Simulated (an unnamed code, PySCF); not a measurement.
Gas-phase reaction (SMILES): CO[Si](C)(C)C + O (H2O) + 3 [SiH4] (SiH4) → CO (CH4O) [methanol] + 3 C[SiH3] + O[SiH3]; bond separation energy.

Structures are relaxed separately at B3LYP-D3(BJ)/def2-TZVP in the unnamed code, one conformer each, not searched for the lowest. Cores are frozen in the correlated levels unless marked. Spin-orbit coupling is left out. No relativistic terms. CBS(X,Y): correlation extrapolated as X^-3; Hartree-Fock from the larger set. The bracket is a focal-point correction in the basis named. Thermal terms are rigid-rotor harmonic-oscillator values from B3LYP-D3(BJ) frequencies (unnamed code or PySCF) at 298.15 K and 1 atm. 1 Eh = 627.5095 kcal/mol.

| species | E, RI-MP2/CBS(cc-pV(T+d)Z,cc-pV(Q+d)Z)+[CCSD(T)-MP2]/cc-pV(D+d)Z (unnamed code) (Eh) | E, B3LYP-D3(BJ)/def2-TZVPD (unnamed code + dftd3) (Eh) | H - E (Eh) | G - E (Eh) |
|---|---|---|---|---|
| CO[Si](C)(C)C | -523.75841 | -524.59979 | 0.16410 | 0.11749 |
| CO (CH4O) | -115.61353 | -115.78119 | 0.05533 | 0.02827 |
| C[SiH3] | -330.73611 | -331.26788 | 0.06602 | 0.03705 |
| O (H2O) | -76.37565 | -76.46738 | 0.02495 | 0.00353 |
| O[SiH3] | -366.68445 | -367.23056 | 0.04319 | 0.01395 |
| [SiH4] (SiH4) | -291.46103 | -291.91976 | 0.03520 | 0.01198 |

Problem. Work out ΔE and ΔH, ΔG, ΔS and the equilibrium constant at 298.15 K at the first level, then ΔH at the second.

Solution. 
1. ΔE = [(-115.61353) + 3×(-330.73611) + (-366.68445)] - [(-523.75841) + (-76.37565) + 3×(-291.46103)] = 0.01084 Eh = 6.8 kcal/mol at RI-MP2/CBS(cc-pV(T+d)Z,cc-pV(Q+d)Z)+[CCSD(T)-MP2]/cc-pV(D+d)Z.
2. The terms H - E add up to 0.00193 Eh, so ΔH = (0.01084 + (0.00193))×627.5095 = 8.0 kcal/mol.
3. The terms G - E add up to -0.00359 Eh, so ΔG = 4.5 kcal/mol, and ΔS = (0.00193 - (-0.00359))×627509.5/298.15 = 11.6 cal/(mol K).
4. log10 K = -ΔG/(RT ln 10) = -3.3, with RT ln 10 = 1.3642 kcal/mol.
5. At B3LYP-D3(BJ)/def2-TZVPD the same steps give ΔE = 6.9 and ΔH = 8.2 kcal/mol, a shift of +0.2 from the first level.
6. These values are not checked against measurement here, since the tables used lack a sound gas-phase enthalpy of formation for at least one species.
